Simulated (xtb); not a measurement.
xtb input (GFN2-xTB):

```bash
xtb mol.xyz --gfn 2 --ohess tight --chrg -1 --uhf 1
```
mol.xyz:
```
3

Ca    -0.01297270     0.03205762    -0.01713641
Cl     1.69499979     0.41604866    -1.60426244
Cl    -1.64907572    -0.43919981     1.61165731
```

End of the output:

```
       2    139.91    -0.83633 ( 98.40%)    -0.75160 (  1.60%)    -0.83497
       3    140.29    -0.83479 ( 98.41%)    -0.75079 (  1.59%)    -0.83345
   ------------------------------------------------------------------------

   temp. (K)  partition function   enthalpy   heat capacity  entropy
Note: The following floating-point exceptions are signalling: IEEE_UNDERFLOW_FLAG IEEE_DENORMAL
normal termination of xtb
                                   cal/mol     cal/K/mol   cal/K/mol   J/K/mol
 298.15  VIB   16.0                 1337.121      5.482      9.669
         ROT  0.104E+06              888.752      2.981     25.941
         INT  0.166E+07             2225.873      8.463     35.610
         TR   0.113E+28             1481.254      4.968     40.010
         TOT                        3707.1269    13.4315    75.6205   316.3962

       T/K    H(0)-H(T)+PV         H(T)/Eh          T*S/Eh         G(T)/Eh
   ------------------------------------------------------------------------
    298.15    0.590768E-02    0.668795E-02    0.359297E-01   -0.292418E-01
   ------------------------------------------------------------------------

         :::::::::::::::::::::::::::::::::::::::::::::::::::::
         ::                  THERMODYNAMIC                  ::
         :::::::::::::::::::::::::::::::::::::::::::::::::::::
         :: total free energy          -9.911544412300 Eh   ::
         ::.................................................::
         :: total energy               -9.882302619449 Eh   ::
         :: zero point energy           0.000780263889 Eh   ::
         :: G(RRHO) w/o ZPVE           -0.030022056739 Eh   ::
         :: G(RRHO) contrib.           -0.029241792851 Eh   ::
         :::::::::::::::::::::::::::::::::::::::::::::::::::::

optimized geometry written to: xtbopt.xyz

           -------------------------------------------------
          | TOTAL ENERGY               -9.882302619449 Eh   |
          | TOTAL ENTHALPY             -9.875614672815 Eh   |
          | TOTAL FREE ENERGY          -9.911544412300 Eh   |
          | GRADIENT NORM               0.000045426081 Eh/α |
          | HOMO-LUMO GAP               4.285519128099 eV   |
           -------------------------------------------------

------------------------------------------------------------------------
------------------------------------------------------------------------
 total:
 SCF:
 ANC optimizer:
 analytical hessian:
```
